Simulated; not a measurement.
Final energies of [TiO]+ in kcal/mol relative to the state "doublet", each level at its own relaxed geometry (unnamed code in def2-TZVP; the program runs unrestricted). A few starts can't show that the lowest structure is among them.

The multiplicity alone is fixed; the levels may sit in different spatial states of the open shells.

The structure taken as zero, at PBE0/def2-TZVP:

```xyz
2

Ti    -0.0097     0.0010    -0.7787
O      0.0097    -0.0010     0.7787
```
Charge +1, spin multiplicity 2.

```csv
state,ends at PBE0 as,PBE,r2SCAN,B3LYP (VWN5),PBE0
quartet,bonds of the start (C∞v),83.9,75.3,70.3,?
doublet,bonds of the start (C∞v),0.0,0.0,0.0,0.0
```

**Question.** Estimate the withheld PBE0 energies.

**Answer.** 
- quartet, PBE0: 69.5
